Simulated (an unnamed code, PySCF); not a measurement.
Ge(F)2(Me)(OH) (CH₄F₂GeO), SMILES [CH3][Ge]([OH])([F])[F].

Coordinates come from a r2SCAN-D4/def2-SVP optimisation. This is a generated structure with no PubChem entry under its InChIKey; it may be hypothetical. The values are those of a single conformer.

Vertical ionisation energy (IE) and electron affinity (EA) in eV. Rows of orbital energies are one-electron estimates. Where ΔSCF, EOM or ADC give a negative EA the extra electron is unbound and the value depends on the basis.

```json
[
 {"level": "−ε(HOMO), −ε(LUMO), HF/def2-TZVP (PySCF)", "IE": "13.75", "EA": "-3.10"},
 {"level": "−ε(HOMO), −ε(LUMO), PBE/def2-TZVP (PySCF)", "IE": "7.89", "EA": "1.00"},
 {"level": "ΔSCF, CAM-B3LYP/def2-SVPD (unnamed code), final states of multiplicity 2 and 2", "IE": "12.65", "EA": "-0.93"},
 {"level": "ΔSCF, PBE/def2-SVPD (unnamed code), final states of multiplicity 2 and 2", "IE": "11.72", "EA": "-0.68"}
]
```

Problem. What vertical singlet–triplet gap does ΔSCF give with CAM-B3LYP/def2-SVPD (unnamed code) and with PBE/def2-SVPD (unnamed code)? (The exact figures need the calculation; the answer reports its results.)

Solution. 7.69 and 7.03 eV (triplet above singlet where positive).
